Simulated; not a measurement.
Results of a calculation; reference values are marked as such.
Species: Ra3+. Configuration: [Hg] 6p5 (the NIST ground configuration). Code: a radial shooting solver on a logarithmic mesh with Libxc functionals. Model: Dirac Kohn-Sham, exchange-only B88, spin-unpolarised, spherical densities, finite nucleus; open shells are shared between the two j in proportion to 2j + 1; Fermi nuclear charge, rms radius 5.7211 fm.

Normalised radial functions P(r) = r R(r) (large component), r in bohr:

```
   r/bohr * 5p3/2, o 6p3/2 (the largest magnitude, 1.21, reaches the edge; | marks zero, & curves that meet)
0.0009163                             &
 0.001252                             &
  0.00171                             &
 0.002355                             &
 0.003217                             &
 0.004395                             o*
 0.006005                             |&
 0.008269                             |o*
   0.0113                             |o *
  0.01543                             | o  *
  0.02108                             |  o   *
  0.02881                             |  o    *
  0.03967                             |  o    *
  0.05419                             | o *
  0.07404                          * o|
   0.1011                   *     o   |
   0.1393                   *     o   |
   0.1903                             o*
     0.26                             |     o       *
   0.3552                             |    o       *
   0.4891                      *  o   |
   0.6682   *               o         |
   0.9128  *                      o   |
    1.247              *              |        o
    1.717                         *   |                 o
    2.346                            *|               o
    3.205                             *       o
    4.379                             * o
     6.03                             &
    8.238                             &
    11.25                             &
```

5p3/2: eigenvalue -172.05 eV, 3 radial nodes at r = 0.0660, 0.187, 0.446 bohr, <r> = 0.849 bohr, 90 % of the charge inside 1.21 bohr. 6p3/2: eigenvalue -36.207 eV, 4 radial nodes at r = 0.0658, 0.186, 0.431, 1.01 bohr, <r> = 2.07 bohr, 90 % of the charge inside 2.96 bohr.

The run behind this took 0.25 s of wall time on one thread (processor not recorded).
